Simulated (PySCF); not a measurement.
These 7 structures share the formula C7H10N2. Theory: PBE0-D3(BJ)/def2-SVP geometry optimisation, gas phase (PySCF). One conformer each; no zero-point energy, no entropy. No frequencies were run at this level. Point groups hold within 0.08 Å.

Problem. Rank from lowest to highest electronic energy at this level (kcal/mol).
A. `[CH3:1]/[N:2]=[CH:3]\[C:4]([C:5]#[N:6])=[C:7]([CH3:8])[CH3:9]` with N2–C3–C4–C5 -38°
B. `[CH3:1][CH2:2][c:3]1[cH:4][cH:5][c:6]([CH3:7])[n:8][n:9]1` with C1–C2–C3–C4 -85°
C. `CN(C)c1cccnc1`
D. `[CH3:1][NH:2][c:3]1[cH:4][cH:5][c:6]([NH2:7])[cH:8][cH:9]1` with C1–N2–C3–C4 -13°
E. `[CH2:1]=[N:2][CH2:3][C:4](=[CH2:5])[C:6](=[CH2:7])[N:8]=[CH2:9]` with C1–N2–C3–C4 118°, N2–C3–C4–C5 -120°, C3–C4–C6–C7 -1°, C4–C6–N8–C9 132°
F. `CN(C)c1ccncc1`
G. `CN(C)c1ccccn1`

Solution. D (0.0), G (3.1), F (7.6), C (11.0), B (20.5), A (43.5), E (72.3).

As drawn, the lowest has an aromatic ring and an N–H bond, which the highest lacks; the highest has a C=N bond and a C=C bond outside aromatic rings, which the lowest lacks.

```json
{"SMILES": "CNc1ccc(N)cc1", "E (Eh)": "-381.56165", "E rel (kcal/mol)": "0.0", "dipole (D)": "0.54", "point group": "C1", "A, B, C (MHz)": "4799, 971.0, 813.7"}
{"SMILES": "CN(C)c1ccccn1", "E (Eh)": "-381.55671", "E rel (kcal/mol)": "3.1", "dipole (D)": "1.90", "point group": "Cs", "A, B, C (MHz)": "3591, 1274, 951.7"}
{"SMILES": "CN(C)c1ccncc1", "E (Eh)": "-381.54950", "E rel (kcal/mol)": "7.6", "dipole (D)": "4.67", "point group": "C2v", "A, B, C (MHz)": "3616, 1231, 929.0"}
{"SMILES": "CN(C)c1cccnc1", "E (Eh)": "-381.54414", "E rel (kcal/mol)": "11.0", "dipole (D)": "3.77", "point group": "near Cs", "A, B, C (MHz)": "3562, 1250, 936.9"}
{"SMILES": "CCc1ccc(C)nn1", "E (Eh)": "-381.52903", "E rel (kcal/mol)": "20.5", "dipole (D)": "3.75", "point group": "C1", "A, B, C (MHz)": "4498, 998.7, 886.1"}
{"SMILES": "C/N=C\\C(C#N)=C(C)C", "E (Eh)": "-381.49231", "E rel (kcal/mol)": "43.5", "dipole (D)": "4.36", "point group": "C1", "A, B, C (MHz)": "2254, 1280, 870.4"}
{"SMILES": "C=NCC(=C)C(=C)N=C", "E (Eh)": "-381.44638", "E rel (kcal/mol)": "72.3", "dipole (D)": "1.26", "point group": "C1", "A, B, C (MHz)": "3077, 1010, 864.8"}
```

Problem. As an exercise, what shares would exp(−E/RT) give at 1000 K from these electronic energies alone (no entropy, no degeneracies)?

Solution. RT = 1.987 kcal/mol: CNc1ccc(N)cc1 80.9 %, CN(C)c1ccccn1 17.0 %, CN(C)c1ccncc1 1.7 %, CN(C)c1cccnc1 0.3 %, CCc1ccc(C)nn1 under 0.1 %, C/N=C\C(C#N)=C(C)C under 0.1 %, C=NCC(=C)C(=C)N=C under 0.1 %.

Run times: 7 timed runs behind this (PBE0-D3(BJ)/def2-SVP geometry optimisation; inputs of 19 atoms) needed 79 s to 2.2 min of wall time each (median 91 s), on one thread of Arm Neoverse V2 (where recorded). Some hosts were shared, so the times are rough.
